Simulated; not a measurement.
C2H6Al2Cl4, singlet, at a GFN2-xTB geometry (such geometries of metal compounds can be far from the true shape); the program with PBE/def2-SV(P).

Input for the program:
Input:
```yaml
crystal:
  periodic: [false, false, false]
  atoms:
    - {symbol: Al, position_ang: [1.28354974, -0.00405151, -0.04293520]}
    - {symbol: Al, position_ang: [-1.28327650, 0.00430630, -0.05042458]}
    - {symbol: C, position_ang: [0.00687997, 1.75758629, -0.39657645]}
    - {symbol: H, position_ang: [0.87197614, 2.30426671, 0.01970951]}
    - {symbol: H, position_ang: [-0.85705231, 2.30989658, 0.01466463]}
    - {symbol: H, position_ang: [0.01070645, 1.96950739, -1.47152813]}
    - {symbol: Cl, position_ang: [1.90567531, -0.01135752, 1.88696771]}
    - {symbol: Cl, position_ang: [2.56716234, -0.00392659, -1.61095405]}
    - {symbol: C, position_ang: [-0.00453054, -1.75539543, -0.40619720]}
    - {symbol: H, position_ang: [-0.87203976, -2.30432603, 0.00202799]}
    - {symbol: H, position_ang: [0.85698869, -2.30995590, 0.00707288]}
    - {symbol: H, position_ang: [-0.00206167, -1.96144605, -1.48229355]}
    - {symbol: Cl, position_ang: [-1.91668763, 0.00108843, 1.87581498]}
    - {symbol: Cl, position_ang: [-2.55768920, 0.01276038, -1.62590713]}
basis:
  gaussian:
    orbitals: def2-SV_P_.json
hamiltonian:
  xc: pbe
scf: {lower_state_search: light}
```
The basis file holds def2-SV(P) in the JSON format of the Basis Set Exchange.

What the program printed (banner, timings and long lists left out):

```
Functional definition: PBE
1782 factors; their error is unknown
mean field evaluation 1: about -65399.0267 eV, gradient 7.2e1 eV
mean field evaluation 2: about -65384.7950 eV, gradient 9.5e1 eV
mean field evaluation 4: about -65411.7115 eV, gradient 5.4e0 eV
mean field evaluation 8: about -65411.7841 eV, gradient 1.3e-1 eV
mean field evaluation 16: about -65411.6862 eV, gradient 1.0e-4 eV
mean field -65411.68618754 eV, -2403.8351297588 hartree, gradient 9.9e-6 eV, S^2 0.000000; 0 other end points of the search recorded, 0 dependent functions left out
reference -65411.68623363 eV, -2403.8351314525 hartree; 56, 56 occupied and 92, 92 virtual orbitals, 1782 factors
Total energy: -65411.68623363 eV, -2403.8351314525 hartree
```
